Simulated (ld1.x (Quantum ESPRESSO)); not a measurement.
**revPBE ultrasoft dataset for europium (Eu), scalar-relativistic all-electron reference.**

europium, ultrasoft, made with ld1.x (Quantum ESPRESSO) 7.5 (revPBE, scalar-relativistic). Core [Kr], reference 4d10 4f7 5s2 5p6 5d0 6s2 6p0. Waves: 5s (bound): rcut 1.95, rcutus 2.65 bohr; 6s (bound): rcut 1.95, rcutus 2.65 bohr; 5p (bound): rcut 2.15, rcutus 2.50 bohr; 6p (bound, empty): rcut 2.15, rcutus 2.50 bohr; 4d (bound): rcut 0.90, rcutus 1.15 bohr; 5d (bound, empty): rcut 0.90, rcutus 1.15 bohr; 4f (bound): rcut 0.55, rcutus 0.75 bohr; 4f channel at 2.55 Ry: rcut 0.55, rcutus 0.75 bohr. Local part: all-electron potential smoothed inside 0.70 bohr (lloc = -1). Core correction: a·sin(br)/r model core inside 0.55 bohr. Augmentation charge: built from norm-conserving waves at rcut, not smoothed further.

All-electron outer shells of the reference configuration (revPBE, scalar-relativistic, ld1.x):

```
shell  level (eV)  outermost node (bohr)  outermost maximum (bohr)
   4s     -347.06                   0.29                      0.53
   4p     -258.35                   0.30                      0.55
   4d     -134.83                   0.27                      0.57
   5s      -44.66                   0.67                      1.23
   5p      -23.77                   0.72                      1.41
   6s       -3.58                   1.67                      3.65
   4f       -2.69                      –                      0.60
   5d       -1.51                   0.82                      2.13
   6p       -1.19                   2.02                      4.93
```

Question: Does this generation succeed?

Answer: No. ld1.x (Quantum ESPRESSO) 7.5 stopped with "run_pseudo: Errors in PS-KS equation": the pseudo-atom solver did not find the valence states with the expected number of nodes, which is the usual sign of a ghost state. Before that it printed "Warning: n=2, l=0 expected 1 nodes, found 3".

The run behind this lasted 1.1 s of wall time on one thread (processor not recorded).
